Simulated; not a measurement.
Input (RPA@PBE/def2-QZVPP):
A basis named .json is the Basis Set Exchange file of that set.

Input:
```yaml
crystal:
  periodic: [false, false, false]
  atoms:
    - {symbol: Pb, position_ang: [0.02086656, 0.01693308, 1.04302313]}
    - {symbol: I, position_ang: [1.18065540, -2.06159459, -0.79755337]}
    - {symbol: I, position_ang: [-1.21293952, 2.03539625, -0.81618054]}
basis:
  gaussian:
    orbitals: def2-QZVPP.json
hamiltonian:
  xc: pbe
total_charge: -1
magnetization: {spin_polarized: true, initial_magnetization: 1}
correlation: {method: rpa, electrons: outside_noble_gas}
```

End of the output:

```
integrals: 0.75 GiB planned
1509 factors; integrals over basis functions are off by at most 5.1e-4 eV
mean field: 1.33 GiB planned
mean field evaluation 1: about -21455.7597 eV, gradient 1.1e1 eV
mean field evaluation 2: about -21455.7578 eV, gradient 1.1e1 eV
mean field evaluation 4: about -21456.0546 eV, gradient 2.6e0 eV
mean field evaluation 8: about -21456.0731 eV, gradient 9.6e-2 eV
mean field evaluation 16: about -21456.0732 eV, gradient 1.0e-4 eV
mean field evaluation 32: about -21455.0653 eV, gradient 1.1e-5 eV
mean field evaluation 64: about -21456.0718 eV, gradient 1.6e-1 eV
mean field -21456.07318856 eV, -788.4961462308 hartree, gradient 9.1e-6 eV, S^2 0.752656; 4 other end points of the search recorded, 0 dependent functions left out
27 core orbitals not correlated
reference -21369.48248268 eV, -785.3139964829 hartree; 10, 9 occupied and 209, 210 virtual orbitals, 1509 factors
Total energy: -21388.30466987 eV, -786.0056991041 hartree
```
